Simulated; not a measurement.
The numbers below are computed, except where a source is named.
Species: Fr81+. Configuration: [He] 2s2 2p2.

Code: a radial shooting solver on a logarithmic mesh with Libxc functionals. Model: scalar-relativistic Kohn-Sham, BLYP, spin-polarised, spherical densities, finite nucleus; open shells are filled with parallel spins first (spin-orbit coupling, left out, can overturn this in heavy ions); Fermi nuclear charge, rms radius 5.6951 fm.

Energy parts (eV):
| part | energy |
|---|---|
| total | -337700.24 |
| kinetic | 420091.36 |
| electron-nucleus | -766438.21 |
| Hartree | 11731.66 |
| exchange-correlation | -3085.06 |

Orbitals (lengths in bohr, moments of r in powers of bohr; r(max) is where P^2 peaks; r(90%) holds 90 % of the orbital's charge):
[
 {"orbital": "1s up", "occ.": "1", "eigenvalue (eV)": "-111357.2", "r(max)": "0.008946", "r(90%)": "0.0272", "<r^2>": "0.0003040", "<r^4>": "2.589e-07"},
 {"orbital": "1s down", "occ.": "1", "eigenvalue (eV)": "-111310.0", "r(max)": "0.008943", "r(90%)": "0.0272", "<r^2>": "0.0003037", "<r^4>": "2.584e-07"},
 {"orbital": "2s up", "occ.": "1", "eigenvalue (eV)": "-27423.24", "r(max)": "0.05156", "r(90%)": "0.0937", "<r^2>": "0.004320", "<r^4>": "0.00003201"},
 {"orbital": "2s down", "occ.": "1", "eigenvalue (eV)": "-27336.55", "r(max)": "0.05160", "r(90%)": "0.0938", "<r^2>": "0.004331", "<r^4>": "0.00003219"},
 {"orbital": "2p up", "occ.": "2", "eigenvalue (eV)": "-24698.12", "r(max)": "0.04305", "r(90%)": "0.0892", "<r^2>": "0.003672", "<r^4>": "0.00002624"},
 {"orbital": "2p down", "occ.": "0", "eigenvalue (eV)": "-24599.72", "r(max)": "0.04311", "r(90%)": "0.0894", "<r^2>": "0.003686", "<r^4>": "0.00002645"}
]

The highest occupied level is 2p up at -24698 eV. The spin density at the nucleus is -546 e/bohr^3 (1s -1532, 2s 986). Spin moment in Bohr magnetons: 2.

Time and hardware: the calculation behind this took 0.08 s of wall time on one thread (processor not recorded).
